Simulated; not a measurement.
```yaml
crystal:
  periodic: [false, false, false]
  atoms:
    - {symbol: Cu, position_ang: [0.000479, 0.000071, 0.000143]}
    - {symbol: I, position_ang: [-0.641682, -0.607631, 2.235055]}
    - {symbol: I, position_ang: [0.641203, 0.607569, -2.235198]}
basis:
  gaussian: {orbitals: def2-TZVP, initial_orbitals: start.molden}
magnetization: {spin_polarized: true, initial_magnetization: 1}
hamiltonian: {xc: pbe}
correlation: {method: rpa, frozen_orbitals: {Cu: 9, I: 4}}
scf: {omitted_lower_state_checks: [starts]}
```

The file start.molden holds the orbitals of an earlier run on this structure, at another level or in another basis.

```sh
$ dft run in.yaml --threads 4 --pin off --events-out ev --progress --plain --max-ram 3916MiB
```

Output, abridged:

```
Functional definition: PBE
1433 factors; integrals over basis functions are off by at most 3.1e-4 eV
mean field evaluation 1: about -60838.1791 eV, gradient 6.5e0 eV
mean field evaluation 2: about -60838.3118 eV, gradient 2.4e-1 eV
mean field evaluation 4: about -60838.3109 eV, gradient 3.0e-3 eV
mean field evaluation 8: about -60838.3109 eV, gradient 5.1e-6 eV
mean field -60838.31090997 eV, -2235.7666882532 hartree, gradient 5.1e-6 eV, S^2 0.751764; 0 other end points of the search recorded, 0 dependent functions left out
17 core orbitals not correlated: weight in the atoms' cores, before any rotation towards them, 1.000 or more for the frozen orbitals, at most 0.000 for the correlated occupied ones
reference -60742.49127034 eV, -2232.2453814456 hartree; 23, 22 occupied and 105, 106 virtual orbitals, 1433 factors
Error: the energy between an occupied orbital and the lowest state that it is excited into in its spin channel is -0.0135 eV and must be positive: a state without a gap has no random-phase energy
```

(1) Can the result of this run be used?

Answers

(1) No. The run stopped with an error. The reference has no gap: an occupied orbital lies above an empty one, and the correlation energy can't be formed.

Cost: the run behind this (3 atoms in its input) lasted 12 s of wall time on 4 threads of Arm Neoverse N1. The host was shared, and the program was a development build.
